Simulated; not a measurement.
Starting geometry of a relaxation: CH6F2Si2 (intended: SMILES FC[Si@H](F)[SiH3]), flat 2D drawing with 0.05 A of noise.

```xyz
11

F      2.5126     1.5819    -0.0172
C      1.2347     0.3782     0.0352
Si    -0.0362    -0.9664     0.0127
F      1.2168    -2.2083     0.0065
Si    -1.3273     0.3159    -0.0342
H      2.0188    -0.3893    -0.1100
H      0.5887     1.1714     0.0064
H     -1.1675    -1.9216     0.0215
H     -0.4024     1.4184     0.0990
H     -2.3320    -0.7064     0.0355
H     -2.3061     1.3261    -0.0555
```
Charge 0, spin multiplicity 1.

### Question
Does this structure survive relaxation with PBE0/def2-TZVP, restricted, and what comes out?

### Answer
After 29 energy evaluations the energy has fallen by 308.3 kcal/mol and the intended bonds are there. The end point (C1): minimum.

Final geometry:
```xyz
11

F      1.7517     1.1865     0.7930
C      1.7045     0.2472    -0.2351
Si     0.1812    -0.8480     0.0323
F      0.1089    -1.8415    -1.2317
Si    -1.7883     0.4188     0.1738
H      2.6332    -0.3322    -0.2148
H      1.6603     0.7812    -1.1897
H      0.3828    -1.6804     1.2474
H     -1.7571     1.2413     1.4115
H     -2.9666    -0.4873     0.2208
H     -1.9105     1.3143    -1.0076
```

Another start of this set ends 0.46 kcal/mol lower at this level (same bonds; that end against this one: another conformation, F–C–Si–F torsions 76° against 176°; C1). Bonds are judged by distance (1.2 times the sum of covalent radii, 1.32 for bridging hydrogen, 1.5 where pieces are held stiffly; atoms across a flat four-ring of two O, N, S or halogen bridges, and doubly bridged s-block atoms, are not joined).
